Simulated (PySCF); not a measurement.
Spectrum to structure. Theory: TDDFT CAM-B3LYP/def2-SVPD, vertical, gas phase, core orbitals frozen in the response in PySCF 2.14.0, density-fitted response routines. Geometries: PBE0-D3(BJ)/def2-SVP, one conformer each.

```json
{"state": "S1", "E (eV)": "6.02", "f": "0.109"}
{"state": "S2", "E (eV)": "6.19", "f": "0.013"}
{"state": "S3", "E (eV)": "6.65", "f": "0.0072"}
{"state": "S4", "E (eV)": "6.84", "f": "0.057"}
{"state": "S5", "E (eV)": "6.87", "f": "0.015"}
{"state": "S6", "E (eV)": "7.39", "f": "0.025"}
{"state": "S7", "E (eV)": "7.50", "f": "0.0000"}
{"state": "S8", "E (eV)": "7.72", "f": "0.172"}
{"state": "S9", "E (eV)": "7.78", "f": "0.0013"}
{"state": "S10", "E (eV)": "7.86", "f": "0.0049"}
```

Triplets computed (Tamm–Dancoff): 4.02, 5.11, 6.09, 6.25 eV.

Orbital energies (eV): HOMO-3 -11.39, HOMO-2 -11.07, HOMO-1 -8.71, HOMO -7.62, LUMO 1.34, LUMO+1 1.39, LUMO+2 1.83.

Problem. Which candidate is it? All have the formula C5H6O2.
A. `COc1ccoc1`
B. `COC(=O)C=C=C`
C. `COc1ccco1`

Solution. A. Its S1, at 6.02 eV, is the highest among the candidates; the nearest of the others has S1 at 5.70 eV. S1 is HOMO→LUMO+1 (96%). Löwdin shares by element: HOMO carbon 65% or more, oxygen 15% or more (atoms not listed hold the other 20%); LUMO carbon 38% or more, hydrogen 21% or more (atoms not listed hold the other 41%). At the same level the other candidates give, for their lowest levels:
- `C=C=CC(=O)OC`: 5.16 eV (f 0.000); 5.58 eV (f 0.000); 6.17 eV (f 0.000); 6.44 eV (f 0.426); 7.24 eV (f 0.043); HOMO -9.42, LUMO -0.10 eV
- `COc1ccco1`: 5.70 eV (f 0.001); 5.88 eV (f 0.191); 6.39 eV (f 0.019); 6.64 eV (f 0.001); 6.92 eV (f 0.067); T1 3.91 eV; HOMO -7.14, LUMO 1.33 eV

Shape of the structure used: `[CH3:1][O:2][c:3]1[cH:4][cH:5][o:6][cH:7]1`: C1–O2–C3–C4 180°.

Cost: 3 timed runs behind this (TDDFT CAM-B3LYP/def2-SVPD; inputs of 13 atoms) took 64 s to 2.9 min of wall time each, on one thread (processor not recorded).
